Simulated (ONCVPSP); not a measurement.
Before and after: ONCV potential for americium (Am)

| Item | Value |
| --- | --- |
| Element | americium |
| Generator | ONCVPSP 4.0.1 |
| Type | optimised norm-conserving Vanderbilt (ONCV) |
| Functional | LDA (Perdew-Zunger) |
| Relativity | scalar-relativistic |
| Frozen core | [Xe] 4f14 5d10 |
| Valence charge | 17 |
| Reference configuration | 5f7 6s2 6p6 7s1.75 7p0.25 |
| Partial waves | 6s+7s: rc 2.00 bohr, ncon 5, nbas 10, qcut 5.2 1/bohr, 3 projectors, debl 3.9 Ha; 6p+7p: rc 2.85 bohr, ncon 3, nbas 7, qcut 5.4 1/bohr, 2 projectors; d scattering state at 0.17 Ha: rc 2.55 bohr, ncon 4, nbas 9, qcut 3.7 1/bohr, 2 projectors, debl 2.3 Ha; 5f: rc 1.65 bohr, ncon 4, nbas 9, qcut 9.5 1/bohr, 2 projectors, debl 0.4 Ha |
| Local potential | polynomial inside 1.30 bohr (lpopt 5, dvloc0 2 Ha) |
| Core correction | Teter function, fcfact 5.25, rcfact 1.75 |

In the d channel the program set the typed energies aside and used 0.050, 2.350 Ha.

Change: local potential polynomial inside 1.45 bohr (lpopt 1, dvloc0 0 Ha).

Cutoffs: the cutoffs (Ha) at which the residual kinetic energy of the hardest occupied pseudo-wave falls to 1 and 0.1 mHa per electron; they do not see the model core or the augmentation charge, which bear on the density cutoff. Errors are all-electron minus pseudo energies relative to the spin-unpolarised reference configuration.

Q: What does the change do?

A: The potential gets neither clearly harder nor softer (39 Ha and 44 Ha → 39 Ha and 44 Ha); the lowest positive-energy flag moves from p at 46.0 eV to s at 172.8 eV; the errors of the 3 common tests hardly move; the range in which the p phases agree widens (upper end 1.5 → 2.7); neither file shows a bound ghost.

| quantity | base | changed |
| --- | --- | --- |
| cutoff, loose | 39 Ha | 39 Ha |
| cutoff, tight | 44 Ha | 44 Ha |
| bound ghosts | none | none |
| GHOST(+) flags under 300 eV | p at 46.0 eV, s at 57.2 eV | s at 172.8 eV |
| tests with a reliable result | 3 of 4 | 3 of 4 |
| error for 5f7 6s2 6p6 7s2 7p0, meV [ΔE -0.77 eV] | +0.5 | +0.5 |
| error for 5f7 6s2 6p6 7s1 7p0, meV [ΔE 5.87 eV] | -4.7 | -4.7 |
| error for 5f7 6s2 6p6 7s0 7p0, meV [ΔE 18.01 eV] | -17 | -17 |
| s: phases at 2.03 bohr within 0.05 rad from the reference energy up to (Ha; the scan ends near 5) | to the end of the scan | to the end of the scan |
| p: phases at 2.89 bohr within 0.05 rad from the reference energy up to (Ha; the scan ends near 5) | 1.5 | 2.7 |
| d: phases at 2.59 bohr within 0.05 rad from the reference energy up to (Ha; the scan ends near 5) | 4.7 | to the end of the scan |
| f: phases at 1.67 bohr within 0.05 rad from the reference energy up to (Ha; the scan ends near 5) | to the end of the scan | to the end of the scan |
| rms error of d²Exc/dni dnj with the model core, mHa | 2.41 | 2.41 |

The phases are scanned on a grid, which can step over a narrow ghost, so a range of agreement may be shorter than given.

Run time: the ONCVPSP run behind this took 6.3 s of wall time on one thread (processor not recorded).
